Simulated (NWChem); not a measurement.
```csv
,SMILES,formula,geometry optimised at
A,COc1ccccc1,C7H8O,PBE0/def2-SVP
B,[Cl][Al]([Cl])[Br],AlBrCl2,B3LYP/6-31G* (spherical d)
C,Fc1cccs1,C4H3FS,B3LYP/6-31G* (spherical d)
D,[Si@H]([SiH2]F)(O)Cl,Si2H4OClF,PBE-D3(BJ)/def2-SVP
```

Task: Rank by dipole moment, lowest first, as NWChem gives it at PBE0/STO-3G. Flexible species stand in one conformer each, which need not be the lowest.

Result: C (0.46 D), B (0.93 D), A (1.40 D), D (2.39 D)
